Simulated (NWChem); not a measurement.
# AlNH₅F; SMILES of its parts N.[F][AlH2]

```xyz
8

Al    -0.6408     0.2986     0.0004
H     -1.4150     0.1862     1.3950
H     -1.4133     0.1852    -1.3952
F      0.7183     1.3056     0.0009
N      0.4152    -1.4694     0.0018
H      1.0161    -1.5254    -0.8227
H     -0.1788    -2.3000     0.0073
H      1.0227    -1.5193     0.8217
```
Atoms are numbered in this order, from 1.

All runs: NWChem. Pople sets run with spherical d functions. The geometry was optimised at PBE0/def2-SVP. B3LYP is NWChem's, with the RPA form of VWN correlation. GIAO values for the isolated, static molecule; σ is the absolute isotropic shielding, δ = σ(reference) − σ with the isolated reference molecule computed at the same levels (19F: trichlorofluoromethane, 1H: tetramethylsilane, 15N: ammonia).

For level B3LYP/6-311G**:

- σ Al1 (ppm) = 444.4
- δ H2 (ppm) = 4.29
- δ F4 (ppm) = -197.7
- δ N5 (ppm) = 39.6
- δ H6 (rotor mean) (ppm) = 1.62

Problem. What are these values for level B3LYP/6-31G*?

Solution. 
| Quantity | Result |
|---|---|
| σ Al1 (ppm) | 492.1 |
| δ H2 (ppm) | 4.65 |
| δ F4 (ppm) | -156.6 |
| δ N5 (ppm) | 22.1 |
| δ H6 (rotor mean) (ppm) | 1.33 |
